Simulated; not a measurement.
Reactions of `[F][Ge]([F])([F])[I]`.

Isolated molecules relaxed with PBE0-D4/def2-TZVP; ΔE leaves out vibrations. CBS: MP2 limit from def2 TZ/QZ plus the TZ coupled-cluster correction, frozen cores. This one scheme is used for every species, atoms too. Functionals use def2-TZVPP. Open shells (•) are unrestricted, without spin–orbit coupling. Spin–orbit coupling would lower the free atoms: a little for F; clearly for Ge; strongly for I. def2 core potentials past Kr. Bonds to Ge, I are less sure, by a few kJ/mol each and by 10 to 20 or more in all where they break to atoms, as the def2 sets lack core-valence functions. Scalar relativity is left out up to krypton. One conformer a species, not always the lowest. Close contacts that the SMILES don't draw, and that count in the energies: Ge···O 2.15 Å in `CC(=O)[O][Ge]([F])([F])[F]`.

```json
{"reaction": "`[F][Ge]([F])([F])[I]` → F• + `[F][Ge]([F])[I]`•", "PBE0-D4 (kcal/mol)": "119.7", "B97M-V (kcal/mol)": "122.8", "CCSD/CBS(def2) (kcal/mol)": "125.9"}
{"reaction": "`[F][Ge]([F])([F])[I]` → 3 F• + Ge• + I•", "PBE0-D4 (kcal/mol)": "397.1", "B97M-V (kcal/mol)": "405.1", "CCSD/CBS(def2) (kcal/mol)": "397.4"}
{"reaction": "`[F][Ge]([F])([F])[I]` + `C#N` → `N#[C][Ge]([F])([F])[F]` + HI", "PBE0-D4 (kcal/mol)": "20.2", "B97M-V (kcal/mol)": "18.2", "CCSD/CBS(def2) (kcal/mol)": "19.3"}
{"reaction": "`[F][Ge]([F])([F])[I]` + `N=C=O` → `O=C=[N][Ge]([F])([F])[F]` + HI", "PBE0-D4 (kcal/mol)": "9.5", "B97M-V (kcal/mol)": "7.6", "CCSD/CBS(def2) (kcal/mol)": "7.0"}
{"reaction": "`[F][Ge]([F])([F])[I]` + HI → `[F][Ge]([F])([I])[I]` + H–F", "PBE0-D4 (kcal/mol)": "-6.7", "B97M-V (kcal/mol)": "-1.1", "CCSD/CBS(def2) (kcal/mol)": "-5.6"}
{"reaction": "`[F][Ge]([F])([F])[I]` → `[F][Ge][F]` + `FI`", "PBE0-D4 (kcal/mol)": "79.0", "B97M-V (kcal/mol)": "75.5", "CCSD/CBS(def2) (kcal/mol)": "77.1"}
{"reaction": "`[F][Ge]([F])([F])[I]` + H–F → `[F][Ge]([F])([F])[F]` + HI", "PBE0-D4 (kcal/mol)": "7.3", "B97M-V (kcal/mol)": "2.4", "CCSD/CBS(def2) (kcal/mol)": "5.9"}
{"reaction": "`[F][Ge]([F])([F])[I]` + H₂O → `[OH][Ge]([F])([F])[F]` + HI", "PBE0-D4 (kcal/mol)": "10.0", "B97M-V (kcal/mol)": "7.1", "CCSD/CBS(def2) (kcal/mol)": "8.5"}
{"reaction": "`[F][Ge]([F])([F])[I]` + `CNC` → `C[N](C)[Ge]([F])([F])[F]` + HI", "PBE0-D4 (kcal/mol)": "11.9", "B97M-V (kcal/mol)": "11.6", "CCSD/CBS(def2) (kcal/mol)": "9.5"}
{"reaction": "`[F][Ge]([F])([F])[I]` + `CC(=O)O` → `CC(=O)[O][Ge]([F])([F])[F]` + HI", "PBE0-D4 (kcal/mol)": "11.7", "B97M-V (kcal/mol)": "8.3", "CCSD/CBS(def2) (kcal/mol)": "10.8"}
```

Q: Give the CCSD(T)/CBS values in the same order. (An estimate is asked.)

A: Computed: 128.0, 408.3, 19.4, 7.6, -6.3, 76.9, 6.5, 8.9, 9.5, 10.0 kcal/mol.

Largest T1 diagnostic: 0.018, for `N=C=O`.

Wall times of runs on species here (2 to 13 atoms): PBE0-D4/def2-TZVPP single point (18 runs), 0.15 to 8.5 s each on 2 to 4 threads, plus one NVIDIA H100 GPU for 2 of the runs; B97M-V/def2-TZVPP single point (18 runs), 0.45 to 14 s each on 2 to 4 threads, plus one NVIDIA H100 GPU for 2 of the runs; PBE0-D4/def2-TZVP relaxation (18 runs), 0.76 to 41 s each on 2 to 4 threads, plus one NVIDIA H100 GPU for 2 of the runs; CCSD(T)/def2-TZVPP single point (18 runs), 0.25 s to 4.5 min each on 2 to 4 threads, plus one NVIDIA H100 GPU for 2 of the runs; PBE0-D4/def2-TZVP vibrational analysis (18 runs), 0.8 s to 2.4 min each on 2 to 4 threads, plus one NVIDIA H100 GPU for 2 of the runs. They ran on various AMD EPYC, Arm Neoverse and Intel Xeon processors (where recorded). Some hosts and some GPUs were shared with other jobs. The program was a development build.
